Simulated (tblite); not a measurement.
C₃H₁₂PSi₂ (doublet state).
Z-matrix (Å and degrees, GFN2-xTB geometry), rows numbered from 1:
```
C 
C   1  1.4681
C   2  1.5468  1  110.05
Si  3  1.9130  2  112.42  1   178.40
Si  4  2.3353  3  111.54  2    58.01
P   4  2.2543  3  104.53  2  -175.08
H   1  1.0733  2  120.13  3    80.03
H   1  1.0730  2  120.28  3   -84.60
H   2  1.0937  1  110.97  3  -119.59
H   2  1.0918  1  110.86  3   119.73
H   3  1.0926  2  108.65  1   -59.19
H   3  1.0922  2  108.90  1    56.35
H   4  1.4785  3  107.21  2   -66.03
H   5  1.4678  4  111.84  3    48.21
H   5  1.4645  4  111.99  3   -71.69
H   5  1.4657  4  112.18  3   167.81
H   6  1.3827  4   95.35  3   -78.17
H   6  1.3814  4   94.41  3  -170.89
```

Method: GFN2-xTB as coded in tblite; computed harmonic values from a numerical Hessian at the method's own geometry, unscaled. This tight-binding method is rough: wavenumbers can miss measured ones by several per cent, in bad cases by 10 to 20. Modes of hydrogen on phosphorus and silicon can be 10 to 20 % off. One conformer, not necessarily the lowest. Open shells enter through the occupations alone, without spin polarisation, and single modes of such species can be off by tens of per cent.

Harmonic wavenumbers (cm⁻¹): 38.1, 52.6, 74.4, 84.4, 92.3, 101.0, 156.1, 158.2, 227.6, 297.3, 390.7, 433.1, 441.7, 500.8, 542.3, 577.9, 595.8, 671.6, 714.5, 726.8, 745.6, 779.2, 803.6, 807.6, 814.7, 983.3, 986.0, 1132.2, 1153.7, 1187.9, 1202.7, 1265.8, 1293.7, 1404.9, 1471.5, 1482.9, 2109.8, 2219.5, 2236.6, 2245.3, 2302.9, 2393.4, 2939.5, 2954.3, 2968.4, 2969.9, 3127.5, 3167.0.

A = 1872, B = 1038, C = 714.1 MHz; mass 135.022 u (most abundant isotopes); point group C1, symmetry number 1; spin multiplicity 2.

Question: Zero-point energy?

Answer: ½Σν̃ = 28013 cm⁻¹ = 335.11 kJ/mol.

Question: What is S at 298.15 K and 1 bar for an ideal gas of classical rigid rotors and harmonic oscillators?

Answer: Translation 170.03, rotation 124.80, vibration 170.49, spin (R ln 2) 5.76: S = 471.1 J/(mol K).

Question: And Cp and H(298.15 K) − H(0)?

Answer: Cp = 183.71 J/(mol K), of which vibrations give 150.45 (their classical limit is 48 R = 399.1); H(298.15 K) − H(0) = 34.82 kJ/mol without the zero-point energy, 24.91 from vibrations.

Question: Blend soft modes into free rotors: weight 1/[1 + (100 cm⁻¹/ν̃)⁴] for the oscillator and the rest for a rotor with moment μB/(μ + B), μ = h/(8π²ν), B = 10⁻⁴⁴ kg m². What vibrational entropy results?

Answer: 151.48 J/(mol K) in place of 170.49, which changes −T·S at 298.15 K by +5.67 kJ/mol.

Question: Which modes carry the vibrational entropy at 298.15 K?

Answer: 38.1 cm⁻¹: 22.41; 52.6 cm⁻¹: 19.74; 74.4 cm⁻¹: 16.88; 84.4 cm⁻¹: 15.84; 92.3 cm⁻¹: 15.11; 101.0 cm⁻¹: 14.37 J/(mol K); the other 42 give 66.15 together.

Hindered rotation and anharmonicity are outside this model. Other conformers, if any are populated, would add a mixing term that is left out. The structure is chiral; the term R ln 2 for an equal mix with its mirror image is left out.

Run time: the GFN2-xTB harmonic vibrations run behind this (18 atoms in its input) took 0.62 s of wall time on one thread of Arm Neoverse V2, with a peak memory of 0.18 GiB. The host was shared with other jobs.
